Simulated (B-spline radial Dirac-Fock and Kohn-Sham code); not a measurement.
**What relativity does to the binding energies of Am⁵⁸⁺**

System: americium as Am⁵⁸⁺ in the configuration [Kr] 4d1.

Both columns are ΔSCF binding energies of the configuration average from an atomic code on a B-spline grid: non-relativistic Hartree-Fock with a point nucleus, and Dirac-Fock with a finite nucleus and the Coulomb interaction alone, averaged over the two j levels with weights 2j+1.

```tsv
shell	Hartree-Fock (eV)	Dirac-Fock (eV)	shift (eV)	shift (%)
1s	111323.1	129168.0	+17844.94	+16.03
2s	22289.2	27284.9	+4995.77	+22.41
2p	21673.4	23428.6	+1755.24	+8.10
3s	8015.3	9380.4	+1365.05	+17.03
3p	7724.4	8274.8	+550.44	+7.13
3d	7195.0	7202.8	+7.77	+0.11
4s	3942.9	4429.3	+486.40	+12.34
4p	3797.5	4005.9	+208.40	+5.49
4d	3575.7	3600.7	+25.00	+0.70
```

Relativity binds 1s, 2s, 2p, 3s, 3p, 3d, 4s, 4p, 4d more strongly, among those listed most of all 2s in relative terms.

Values without a named source are computed, but for edge energies of neutral atoms, which are taken from tables.
